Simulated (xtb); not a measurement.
xtb input:

```bash
xtb mol.xyz --gfn 2 --sp --chrg -1 --uhf 1
```
mol.xyz:
```
2

Ag    -0.00000000    -0.00000000    -0.34334467
F      0.00000000     0.00000000     1.79302218
```

Question: What final total energy does it print?

Answer: -8.78423 Eh (GFN2-xTB).
